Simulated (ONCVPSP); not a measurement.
# neptunium: one change to an ONCV potential, before and after

```json
{
 "Element": "Np (Z = 93)",
 "Generator": "ONCVPSP 4.0.1",
 "Type": "optimised norm-conserving Vanderbilt (ONCV)",
 "Functional": "BLYP",
 "Relativity": "scalar-relativistic",
 "Frozen core": "[Xe] 4f14 5d10",
 "Valence charge": "15",
 "Reference configuration": "5f3.5 6s2 6p6 6d1.5 7s2",
 "Partial waves": "6s+7s: rc 1.95 bohr, ncon 3, nbas 7, qcut 5 1/bohr, 2 projectors; 6p: rc 2.50 bohr, ncon 5, nbas 10, qcut 6 1/bohr, 2 projectors, debl 1 Ha; 6d: rc 3.10 bohr, ncon 4, nbas 9, qcut 6 1/bohr, 2 projectors, debl 2.1 Ha; 5f: rc 1.80 bohr, ncon 4, nbas 9, qcut 9.6 1/bohr, 2 projectors, debl 3.2 Ha",
 "Local potential": "polynomial inside 1.70 bohr (lpopt 5, dvloc0 -1 Ha)",
 "Core correction": "none"
}
```

Change: local potential polynomial inside 1.70 bohr (lpopt 5, dvloc0 0 Ha).

Cutoffs: the cutoffs (Ha) at which the residual kinetic energy of the hardest occupied pseudo-wave falls to 1 and 0.1 mHa per electron; they do not see the model core or the augmentation charge, which bear on the density cutoff. Errors are all-electron minus pseudo energies relative to the spin-unpolarised reference configuration.

How do hardness, ghosts and transferability respond?

The potential gets neither clearly harder nor softer (36 Ha and 40 Ha → 36 Ha and 40 Ha); the lowest positive-energy flag moves from s at 33.5 eV to s at 55.7 eV; the errors of the 4 common tests hardly move; neither file shows a bound ghost.

| quantity | base | changed |
| --- | --- | --- |
| cutoff, loose | 36 Ha | 36 Ha |
| cutoff, tight | 40 Ha | 40 Ha |
| bound ghosts | none | none |
| GHOST(+) flags under 300 eV | s at 33.5 eV, p at 112.8 eV | s at 55.7 eV |
| error for 5f4 6s2 6p6 6d1 7s2, meV [ΔE -1.28 eV] | -20 | -20 |
| error for 5f4 6s2 6p6 6d1 7s1, meV [ΔE 5.46 eV] | -19 | -19 |
| error for 5f4 6s2 6p6 6d1 7s0, meV [ΔE 17.79 eV] | -19 | -19 |
| error for 5f3 6s2 6p6 6d1 7s2, meV [ΔE 8.07 eV] | +43 | +42 |
| s: phases at 1.97 bohr within 0.05 rad from the reference energy up to (Ha; the scan ends near 5) | 1.1 | 1.5 |
| p: phases at 2.54 bohr within 0.05 rad from the reference energy up to (Ha; the scan ends near 5) | 3.8 | 4.1 |
| d: phases at 3.15 bohr within 0.05 rad from the reference energy up to (Ha; the scan ends near 5) | 3.9 | 4.0 |
| f: phases at 1.83 bohr within 0.05 rad from the reference energy up to (Ha; the scan ends near 5) | to the end of the scan | to the end of the scan |

The phases are scanned on a grid, which can step over a narrow ghost, so a range of agreement may be shorter than given.

Run times: of two timed runs behind this, the shorter took 7.2 s of wall time and the longer 7.7 s, on one thread (processor not recorded).
